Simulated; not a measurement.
Problem. Species: the astatine ion At56+. Configuration: [Ar] 3d10 4s1. Calculated with a radial shooting solver on a logarithmic mesh with Libxc functionals: non-relativistic Kohn-Sham, LB94 model potential, spin-polarised, spherical densities, point nucleus; open shells are filled with parallel spins first (spin-orbit coupling, left out, can overturn this in heavy ions); relativity is left out, which matters for an element this heavy. Some entries of the table are withheld. Estimate them.

orbital  occ.  eigenvalue (hartree)  r(max) (bohr)  <r^2> (bohr^2)
1s up       1             -3256.823        0.01182       0.0004225
1s down     1             -3256.751        0.01182       0.0004225
2s up       1             -651.0346        0.06396        0.006493
2s down     1             -651.0002        0.06396        0.006494
2p up       3             -632.9046        0.04953        0.004772
2p down     3             -632.8776        0.04953        0.004772
3s down     1             -240.3865         0.1721         0.03807
3s up       1             -240.3510         0.1721         0.03800
3p down     3             -231.8879         0.1613         0.03469
3p up       3             -231.8606         0.1612         0.03463
3d down     5             -216.3614         0.1255         0.02619
3d up       5             -216.3553         0.1255         0.02615
4s down     0             -124.2452            (1)          0.1359
4s up       1             -123.9021            (2)          0.1362

Solution. 
(1) 4s down r(max) (bohr): 0.3488
(2) 4s up r(max) (bohr): 0.3489

Timing: the calculation behind this took 0.2 s of wall time on one thread (processor not recorded).
